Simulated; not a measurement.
The aim was a calculation of F4Ta (SMILES [F][Ta]([F])([F])[F]), doublet, geometry from GFN2-xTB (such geometries of metal compounds can be far from the true shape) (the multiplicity is a formal guess) (core potentials on Ta) with B3LYP/def2-SV(P).

The program was given this input:
Input:
```yaml
crystal:
  periodic: [false, false, false]
  atoms:
    - {symbol: Ta, position_ang: [0.00000000, 0.00000000, -0.00000000]}
    - {symbol: F, position_ang: [0.51886739, 1.16694161, -1.28956491]}
    - {symbol: F, position_ang: [0.10389302, -1.25026783, 1.31148402]}
    - {symbol: F, position_ang: [-0.44161278, -1.25382413, -1.23566053]}
    - {symbol: F, position_ang: [-0.18114763, 1.33715035, 1.21374142]}
basis:
  gaussian:
    orbitals: def2-SV_P_.json
hamiltonian:
  xc: b3lyp
magnetization: {spin_polarized: true, initial_magnetization: 3}
```
The basis file holds def2-SV(P) in the JSON format of the Basis Set Exchange.

The log (banner, timings and long lists left out):

```
Functional definition: B3LYP
843 factors; integrals over basis functions are off by at most 2.4e-4 eV
mean field evaluation 1: about -12405.6986 eV, gradient 3.0e1 eV
mean field evaluation 2: about -12401.5802 eV, gradient 4.8e1 eV
mean field evaluation 4: about -12408.4889 eV, gradient 8.0e-1 eV
mean field evaluation 8: about -12408.5903 eV, gradient 3.4e-1 eV
mean field evaluation 16: about -12408.5907 eV, gradient 3.7e-4 eV
mean field evaluation 32: about -12408.5909 eV, gradient 1.7e-1 eV
mean field evaluation 64: about -12408.5937 eV, gradient 1.1e-4 eV
mean field -12408.59493013 eV, -456.0074528345 hartree, gradient 7.7e-6 eV, S^2 3.756327; 7 other end points of the search recorded, 0 dependent functions left out
reference -12408.59519915 eV, -456.0074627207 hartree; 26, 23 occupied and 55, 58 virtual orbitals, 843 factors
Total energy: -12408.59519915 eV, -456.0074627207 hartree
```

Question: Find the mistake and give the fix.

Answer: 3 unpaired electrons were typed, another state of the same parity. The run ends without an error, but with the wrong result: -456.00746 Eh against -456.28708 Eh for the correct input (175.5 kcal/mol). Signs: <S^2> 3.76 in place of 0.75. Mend: 1.
```diff
   xc: b3lyp
-magnetization: {spin_polarized: true, initial_magnetization: 3}
+magnetization: {spin_polarized: true, initial_magnetization: 1}
```
